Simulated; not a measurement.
Reactions of `B[NH][GeH]([CH3])[F]`.

Computed with an electronic-structure code on PBE0-D4/def2-TZVP structures; ΔE is electronic, products minus reactants. CBS: MP2 limit from def2 TZ/QZ plus the TZ coupled-cluster correction, frozen cores. This one scheme is used for every species. Double bonds are as drawn, so ΔE can hold a change between cis and trans. DFT in def2-TZVPP. For Ga, Ge outer-core shells are correlated without core-valence functions, which leaves a few kJ/mol of doubt a bond. Scalar relativity is left out up to krypton. Each species was taken in one conformer, which may not be the lowest.

```
                                                                              reaction  ωB97X-V (eV)  MP2/CBS(def2) (eV)
`B[NH][GeH]([CH3])[F]` + `FC[SiH2][SiH3]` → `[CH3][GeH]([F])[CH2]F` + `BN[SiH2][SiH3]`         -0.10               -0.11
                 `B[NH][GeH]([CH3])[F]` + `C/C=C\F` → `[CH3][GeH2][F]` + `BN/C(C)=C\F`          0.62                0.69
                           `B[NH][GeH]([CH3])[F]` + H₂S → `[CH3][GeH]([F])[SH]` + `BN`         -0.39               -0.39
                  `B[NH][GeH]([CH3])[F]` + `CNCF` → `BN(C)CF` + `[CH3][GeH]([NH2])[F]`         -0.02               -0.06
       `B[NH][GeH]([CH3])[F]` + `[NH2][GaH2]` → `B[NH][GaH2]` + `[CH3][GeH]([NH2])[F]`          0.07                0.07
```

(1) Give the CCSD(T)/CBS values in the same order. (Best estimate.)

Largest T1 diagnostic: 0.014, for `[NH2][GaH2]`.

Results:

(1) Computed: -0.10, 0.67, -0.36, -0.05, 0.08 eV.

Wall-clock times of runs on species here (3 to 13 atoms): PBE0-D4/def2-TZVPP single point (15 runs), 0.25 to 4.2 s each; wB97X-V/def2-TZVPP single point (15 runs), 0.45 to 10 s each; CCSD(T)/def2-TZVPP single point (15 runs), 0.3 s to 6.8 min each; PBE0-D4/def2-TZVP vibrational analysis (10 runs), 2.9 s to 4.8 min each. They ran on 2 to 4 threads of various AMD EPYC, Arm Neoverse and Intel Xeon processors (where recorded). Some hosts were shared, and the program was a development build.
